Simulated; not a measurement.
Q: Pa III, configuration [Rn] 5f2 6d1 (the NIST ground configuration). All-electron calculation, scalar-relativistic Kohn-Sham, SCAN, spin-polarised, spherical densities, finite nucleus; open shells are filled with parallel spins first (spin-orbit coupling, left out, can overturn this in heavy ions); meta-GGA in the generalised Kohn-Sham scheme; Fermi nuclear charge, rms radius 5.6995 fm. Program: a radial shooting solver on a logarithmic mesh with Libxc functionals. Some entries of the table are withheld. Estimate them.

orbital,occ.,eigenvalue (eV),<1/r> (bohr^-1),<r^2> (bohr^2)
1s down,1,-113025.1,120.2,0.0002701
1s up,1,-113025.1,120.2,0.0002701
2s up,1,-21091.61,28.36,0.004038
2s down,1,-21091.59,28.36,0.004038
2p up,3,-17595.60,23.82,0.003591
2p down,3,-17595.58,23.82,0.003591
3s up,1,-5330.200,10.47,0.02584
3s down,1,-5330.051,10.47,0.02584
3p up,3,-4352.588,9.187,0.02761
3p down,3,-4352.421,9.187,0.02761
3d up,5,-3485.379,8.526,0.02302
3d down,5,-3485.229,8.526,0.02302
4s up,1,-1365.718,4.558,0.1197
4s down,1,-1365.577,4.557,0.1197
4p up,3,-1044.938,4.027,0.1392
4p down,3,-1044.806,4.027,0.1392
4d up,5,-714.9786,3.635,0.1526
4d down,5,-714.8185,3.635,0.1525
4f up,7,-364.7516,3.286,0.1540
4f down,7,-364.5106,3.286,0.1539
5s up,1,-311.2808,2.035,0.5218
5s down,1,-310.8487,2.036,0.5212
5p up,3,-213.2536,1.762,0.6624
5p down,3,-212.6061,1.764,0.6610
5d up,5,-107.7549,1.455,0.9353
5d down,5,-106.6527,1.459,0.9332
6s up,1,-59.3570,0.8723,2.538
6s down,1,-58.7137,0.8628,2.586
6p up,3,-35.8197,0.6946,3.866
6p down,3,-35.1031,0.6978,3.810
5f up,2,(1),0.8701,2.919
6d up,1,-14.4423,0.4555,8.664

A: 
(1) 5f up eigenvalue (eV): -15.5552

Cost: the run behind this took 0.2 s (wall time) on one thread (processor not recorded).
